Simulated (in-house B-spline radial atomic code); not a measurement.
What moves the levels of Cm+ ([Rn] 5f7 7s2)? Method: Dirac-Hartree-Fock, average of configuration, Fermi nucleus of rms radius 5.81532 fm. Calculated with a B-spline radial code for spherical atoms.

Baseline run (computed): total energy -31324.3251 hartree, 1s1/2 at -4748.492 hartree, 7s1/2 at -12.093 eV with <r> = 3.648 bohr.

Scaling the speed of light c (a factor of 100 is close to the non-relativistic limit):

```csv
c/c0,ΔE (hartree),7s1/2 level (eV),7s1/2 <r> (bohr)
0.9,-1024,-12.815,3.466
0.98,-166.1,-12.2031,3.618
1.02,151.71,-11.994,3.675
3,2680.2,-10.6034,4.129
100,2933.5,-10.4853,4.175
```

Changing the nucleus:

```tsv
nucleus	ΔE (eV)
Gaussian nucleus of rms radius 5.81532 fm	-7.39
uniform spherical nucleus of rms radius 5.81532 fm	1.49
Gaussian nucleus of rms radius 0.01 fm	-732
Fermi nucleus of rms radius 5.699 fm	-20.5
Fermi nucleus of rms radius 5.9316 fm	20.6
```

A larger nucleus binds the electrons less, roughly as the density at the nucleus times the change of the nuclear <r²>. At equal rms radius the shape enters only through higher moments. A radius of 0.01 fm is nearly a point.

Problem. The nuclear charge is raised by 0.1. What does the Hellmann-Feynman theorem predict for the energy, and what is found?

Solution. dE/dZ ≈ -Σ<1/r>, which is -850.365 at the start and -851.986 at the end; their mean times 0.1 is -85.118 hartree, and the two runs differ by -85.097 hartree. The gap comes from the finite nucleus, inside which the potential is weaker than 1/r.

Time and hardware: 12 timed runs behind this needed 1.4 to 4.9 s of wall time each (median 2.2 s), on one thread (processor not recorded).
